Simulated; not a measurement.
Computed with an electronic-structure code on PBE0-D4/def2-TZVP structures; ΔE is electronic, products minus reactants. CCSD(T)/CBS adds triple-zeta CCSD(T) − MP2 to the extrapolated MP2 energy (def2 sets, frozen cores). Functionals use def2-TZVPP. B3LYP here is the variant with VWN-RPA as its local correlation; programs differ in this. HSE06 is defined as in plane-wave codes. Elements past krypton have def2 core potentials. For In, Ti outer-core shells are correlated without core-valence functions, which leaves a few kJ/mol of doubt a bond. Scalar relativity is left out up to krypton. Each species was taken in one conformer, which may not be the lowest.

`C[CH](C)[InH][CH](C)C` + `[OH][Ti]([OH])([OH])[OH]` → `CC(C)[O][Ti]([OH])([OH])[OH]` + `C[CH](C)[InH2]`  (substitution at a C–In bond)

| level | ΔE (kcal/mol) | difference from CCSD(T)/CBS |
| --- | --- | --- |
| LDA (SPW92) | 0.9 | -3.8 |
| PBE-D4 | 3.4 | -1.3 |
| revPBE-D4 | 2.9 | -1.8 |
| BLYP-D4 | 2.2 | -2.5 |
| r2SCAN-D4 | 2.2 | -2.5 |
| B97M-V | -0.8 | -5.5 |
| PBE0-D4 | 3.0 | -1.7 |
| B3LYP-D4 | 1.9 | -2.8 |
| r2SCANh-D4 | 2.2 | -2.5 |
| r2SCAN0-D4 | 2.3 | -2.4 |
| HSE06-D4 | 3.1 | -1.6 |
| BHLYP-D4 | 1.2 | -3.5 |
| CAM-B3LYP-D4 | 0.7 | -4.0 |
| ωB97X-V | 1.8 | -2.9 |
| ωB97M-V | 2.9 | -1.8 |
| B2PLYP | 2.9 | -1.8 |
| PBE-QIDH | 3.6 | -1.1 |
| PBE | 3.7 | -1.0 |
| revPBE | 4.5 | -0.2 |
| BLYP | 2.9 | -1.8 |
| r2SCAN | 2.3 | -2.4 |
| PBE0 | 3.2 | -1.5 |
| B3LYP | 2.3 | -2.4 |
| r2SCAN0 | 2.4 | -2.3 |
| BHLYP | 1.1 | -3.6 |
| CAM-B3LYP | 1.0 | -3.7 |
| LC-ωPBE | 2.6 | -2.1 |
| RPA@PBE/def2-TZVPP | 2.9 | -1.8 |
| MP2/def2-SVP | -1.5 | -6.2 |
| CCSD/def2-SVP | -3.0 | -7.7 |
| CCSD(T)/def2-SVP | -3.5 | -8.2 |
| HF/def2-TZVPP | -1.1 | -5.8 |
| MP2/def2-TZVPP | 5.9 | 1.2 |
| SCS-MP2/def2-TZVPP | 4.5 | -0.2 |
| CCSD/def2-TZVPP | 3.4 | -1.3 |
| CCSD(T)/def2-TZVPP | 3.3 | -1.4 |
| MP2/def2-QZVPP | 6.8 | 2.1 |
| SCS-MP2/def2-QZVPP | 5.2 | 0.5 |
| HF/CBS(def2) | -1.1 | -5.8 |
| CCSD/CBS(def2) | 4.7 | 0.0 |
| CCSD(T)/CBS | 4.7 | 0 |

Largest T1 diagnostic among the species: 0.024, so the coupled-cluster value is less sure than usual.

In def2-TZVPP, CCSD(T) changes the Hartree–Fock value by +4.4 kcal/mol (the triples alone add −0.0 kcal/mol) and MP2 changes it by +7.1 kcal/mol. From BLYP to BHLYP (50 % exact exchange), in def2-TZVPP and without D4, ΔE moves by −1.8 kcal/mol. Leaving LDA and LC-ωPBE aside and taking each functional with its dispersion term where it has one, the values spread over 4.4 kcal/mol, from B97M-V to PBE-QIDH. LDA lies −2.8 kcal/mol from PBE without D4.

CCSD(T)/CBS has its own doubt, a few kJ/mol and more with outer-core shells, so smaller differences from it don't rank the levels.

Wall times of runs on species here (9 to 22 atoms): revPBE-D4/def2-TZVPP single point (4 runs), 2 to 7 s each on 2 to 4 threads, plus one NVIDIA H100 GPU for 2 of the runs; LC-wPBE/def2-TZVPP single point (4 runs), 2.7 to 8 s each on 2 to 4 threads, plus one NVIDIA H100 GPU for 2 of the runs; wB97X-V/def2-TZVPP single point (4 runs), 4.5 to 18 s each on 2 to 4 threads, plus one NVIDIA H100 GPU for 2 of the runs; PBE0-D4/def2-TZVP vibrational analysis (2 runs), 2.1 to 10 min each on 2 to 4 threads. They ran on AMD EPYC 7R13 or Arm Neoverse V2 (where recorded). Some hosts and some GPUs were shared, so the times are rough. The program was a development build.
